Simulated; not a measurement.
Reactions of `[F][Zr]([F])([Cl])[Cl]`.

Isolated molecules relaxed with PBE0-D4/def2-TZVP; ΔE leaves out vibrations. CCSD(T)/CBS adds triple-zeta CCSD(T) − MP2 to the extrapolated MP2 energy (def2 sets, frozen cores). Functionals use def2-TZVPP. def2 core potentials past Kr. For Br, Cd, Ge, In, Mo, Se, Zr outer-core shells are correlated without core-valence functions, which leaves a few kJ/mol of doubt a bond. Scalar relativity is left out up to krypton. Each species was taken in one conformer, which may not be the lowest. Close contacts that the SMILES don't draw, and that count in the energies: H···Zr 2.72 Å in `C[Se][Zr]([F])([F])[Cl]`; H···Zr 2.61 Å in `C[S][Zr]([F])([F])[Cl]`.

| reaction | PBE0-D4 (kJ/mol) | CCSD/CBS(def2) (kJ/mol) | ωB97M-V (kJ/mol) | HF/CBS(def2) (kJ/mol) | CCSD(T)/CBS(def2) (kJ/mol) |
| --- | --- | --- | --- | --- | --- |
| `[F][Zr]([F])([Cl])[Cl]` + `[Cl][Ge]([Cl])([Cl])[SeH]` → `[F][Zr]([F])([Cl])[SeH]` + germanium tetrachloride | 58 | 58 | 58 | 58 | 57 |
| `[F][Zr]([F])([Cl])[Cl]` + `C[Se][Zr]([OH])([OH])[OH]` → `C[Se][Zr]([F])([F])[Cl]` + `[OH][Zr]([OH])([OH])[Cl]` | -11 | -11 | -11 | -6 | -12 |
| `[F][Zr]([F])([Cl])[Cl]` + `[OH][In]([SH])[Br]` → `[F][Zr]([SH])([Cl])[Cl]` + `[OH][In]([F])[Br]` | 130 | 129 | 133 | 135 | 125 |
| `[F][Zr]([F])([Cl])[Cl]` + `BC([SiH3])Br` → `[F][Zr]([Cl])([Cl])[Br]` + `BC(F)[SiH3]` | 63 | 71 | 69 | 61 | 71 |
| `[F][Zr]([F])([Cl])[Cl]` + `[NH]=[Mo](=[NH])([NH2])[NH2]` → `[NH2][Zr]([F])([Cl])[Cl]` + `[NH]=[Mo](=[NH])([NH2])[F]` | 34 | 34 | 34 | 33 | 36 |
| `[F][Zr]([F])([Cl])[Cl]` + `N[Si](N)(Cl)Br` → `[F][Zr]([Cl])([Cl])[Br]` + `N[Si](N)(F)Cl` | -34 | -44 | -34 | -57 | -44 |
| `[F][Zr]([F])([Cl])[Cl]` + `C[Si](C)(C)[Al]([F])[Cl]` → `[F][Zr]([Cl])([Cl])[Cl]` + `C[Si](C)(C)[Al]([F])[F]` | 0 | -7 | 1 | -5 | -7 |
| `[F][Zr]([F])([Cl])[Cl]` + `CSB(C)C` → `C[S][Zr]([F])([F])[Cl]` + `CB(C)Cl` | 63 | 63 | 63 | 70 | 61 |
| `[F][Zr]([F])([Cl])[Cl]` + `[F][Cd][Cl]` → `[F][Zr]([F])([F])[Cl]` + `[Cl][Cd][Cl]` | -106 | -106 | -108 | -114 | -103 |
| `[F][Zr]([F])([Cl])[Cl]` + `FC1=N[SiH]1Cl` → `[F][Zr]([Cl])([Cl])[Cl]` + `FC1=N[SiH]1F` | -17 | -27 | -19 | -35 | -26 |

Largest T1 diagnostic: 0.022, for `[NH]=[Mo](=[NH])([NH2])[F]`.

Wall-clock times of runs on species here (3 to 16 atoms): PBE0-D4/def2-TZVPP single point (29 runs), 1.3 to 7 s each on 2 to 4 threads, plus one NVIDIA H100 GPU for 5 of the runs; wB97M-V/def2-TZVPP single point (29 runs), 4.2 to 20 s each on 2 to 4 threads, plus one NVIDIA H100 GPU for 5 of the runs; PBE0-D4/def2-TZVP relaxation (29 runs), 7.5 s to 2.2 min each on 2 to 4 threads, plus one NVIDIA H100 GPU for 6 of the runs; PBE0-D4/def2-TZVP vibrational analysis (27 runs), 10 s to 5.2 min each on 2 to 4 threads, plus one NVIDIA H100 GPU for 5 of the runs. They ran on various AMD EPYC, Arm Neoverse and Intel Xeon processors (where recorded). Some hosts and some GPUs were shared with other jobs. The program was a development build.
